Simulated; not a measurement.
`CC(C)[Si](Cl)(Cl)Cl` + `C=CSC` → `C=CS[Si](Cl)(Cl)Cl` + `CC(C)C`  (formal exchange of groups at the Si–C bond)

Program: an electronic-structure code. Geometries: PBE0-D4/def2-TZVP. ΔE: electronic, gas phase. CCSD(T)/CBS adds triple-zeta CCSD(T) − MP2 to the extrapolated MP2 energy (def2 sets, frozen cores). DFT in def2-TZVPP. B3LYP here is the variant with VWN-RPA as its local correlation; programs differ in this. Each species was taken in one conformer, which may not be the lowest.

Task: Is it downhill or uphill in electronic energy at CCSD(T)/CBS, and by how much? (Estimate.)

Result: Computed: Downhill: ΔE = -12.4 kcal/mol.

Task: What do these levels give: r2SCAN-D4, PBE0-D4, B3LYP-D4, ωB97X-V, ωB97M-V, PBE, MP2/def2-TZVPP, CCSD/def2-TZVPP, CCSD(T)/def2-TZVPP, HF/def2-QZVPP, SCS-MP2/def2-QZVPP, CCSD/CBS(def2)? (Best estimate.)

Result: The calculation gave: r2SCAN-D4 -12.1, PBE0-D4 -12.1, B3LYP-D4 -12.1, ωB97X-V -11.4, ωB97M-V -11.4, PBE -11.4, MP2/def2-TZVPP -12.6, CCSD/def2-TZVPP -11.9, CCSD(T)/def2-TZVPP -12.0, HF/def2-QZVPP -11.5, SCS-MP2/def2-QZVPP -12.4, CCSD/CBS(def2) -12.3 kcal/mol.

Largest T1 diagnostic among the species: 0.011.

The D4 term adds −0.9 kcal/mol with B3LYP and −0.4 kcal/mol with PBE0; it sums over pairs of atoms, weighted by their polarisabilities, and B3LYP, whose exchange is more repulsive, gets the larger term.

Wall times of runs on species here (10 to 14 atoms): PBE0-D4/def2-TZVPP single point (4 runs), 1.4 to 12 s each on 2 to 4 threads, plus one NVIDIA H100 GPU for 2 of the runs; PBE0-D4/def2-TZVP vibrational analysis (3 runs), 83 s to 3 min each on 2 to 4 threads, plus one NVIDIA H100 GPU for one of the runs. They ran on AMD EPYC 7R13 or Intel Xeon 6975P-C (where recorded). Some hosts and some GPUs were shared, and the program was a development build.
